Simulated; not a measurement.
Results of a calculation; reference values are marked as such.
All-electron atom: Bh in [Rn] 5f14 6d4 7s2 7d1 (not the ground configuration).

Code: a radial shooting solver on a logarithmic mesh with Libxc functionals. Model: scalar-relativistic Kohn-Sham, PBEsol, spin-polarised, spherical densities, finite nucleus; open shells are filled with parallel spins first (spin-orbit coupling, left out, can overturn this in heavy ions); Fermi nuclear charge, rms radius 5.97 fm (estimated from 0.836 A^(1/3) + 0.57 fm).

Energy parts (eV):
part                       energy
total                 -1128465.36
kinetic                1439010.60
electron-nucleus      -2958272.30
Hartree                 407554.36
exchange-correlation    -16758.02

Orbitals (lengths in bohr, moments of r in powers of bohr; <r^-3> diverges for s and p1/2; r(90%) holds 90 % of the orbital's charge):
| orbital | occ. | eigenvalue (eV) | r(90%) | <r^-3> |
|---|---|---|---|---|
| 1s down | 1 | -169817.9 | 0.0202 | - |
| 1s up | 1 | -169817.9 | 0.0202 | - |
| 2s up | 1 | -33812.96 | 0.0707 | - |
| 2s down | 1 | -33812.87 | 0.0707 | - |
| 2p up | 3 | -26213.95 | 0.0725 | 93200 |
| 2p down | 3 | -26213.87 | 0.0725 | 93200 |
| 3s up | 1 | -8943.436 | 0.172 | - |
| 3s down | 1 | -8943.402 | 0.172 | - |
| 3p up | 3 | -6900.693 | 0.187 | 24040 |
| 3p down | 3 | -6900.658 | 0.187 | 24040 |
| 3d up | 5 | -5534.556 | 0.177 | 2257 |
| 3d down | 5 | -5534.491 | 0.177 | 2257 |
| 4s up | 1 | -2485.663 | 0.356 | - |
| 4s down | 1 | -2485.586 | 0.356 | - |
| 4p up | 3 | -1823.135 | 0.397 | 6829 |
| 4p down | 3 | -1823.063 | 0.397 | 6829 |
| 4d up | 5 | -1302.744 | 0.419 | 600.4 |
| 4d down | 5 | -1302.659 | 0.419 | 600.4 |
| 4f up | 7 | -800.9425 | 0.415 | 140.4 |
| 4f down | 7 | -800.8627 | 0.415 | 140.4 |
| 5s up | 1 | -614.3107 | 0.698 | - |
| 5s down | 1 | -614.1277 | 0.698 | - |
| 5p up | 3 | -396.8425 | 0.807 | 1876 |
| 5p down | 3 | -396.6832 | 0.807 | 1875 |
| 5d up | 5 | -211.9949 | 0.938 | 142.3 |
| 5d down | 5 | -211.8327 | 0.938 | 142.3 |
| 6s up | 1 | -104.4312 | 1.49 | - |
| 6s down | 1 | -103.5270 | 1.48 | - |
| 6p up | 3 | -50.9135 | 1.91 | 320.7 |
| 6p down | 3 | -49.1544 | 1.89 | 330.1 |
| 5f up | 7 | -42.8297 | 1.28 | 21.46 |
| 5f down | 7 | -42.3840 | 1.27 | 21.67 |
| 7s up | 1 | -12.7970 | 3.82 | - |
| 6d up | 4 | -10.9863 | 3.09 | 11.92 |
| 7s down | 1 | -10.8065 | 4.00 | - |
| 6d down | 0 | -8.6231 | 3.21 | 11.80 |
| 7d up | 1 | -0.7864 | 14.8 | 0.1875 |

The highest occupied level is 7d up at -0.786 eV. The configuration is held as typed, so some empty levels lie below it. Summed over all electrons, <r^2> = 189.4 bohr^2, which gives a Langevin (diamagnetic) susceptibility term of -150 x 10^-6 cm^3/mol. The density falls to 0.001 e/bohr^3 at r = 4.42 bohr. Spin moment in Bohr magnetons: 5. The electron density at the nucleus is 2.563e+07 e/bohr^3 (large components only). The spin density at the nucleus is -5.1 e/bohr^3 (1s -0.3, 2s -5.9, 3s 2.0, 4s 3.1, 5s 1.0, 6s -112.5, 7s 107.5).

Cost: the run behind this took 0.43 s of wall time on one thread (processor not recorded).
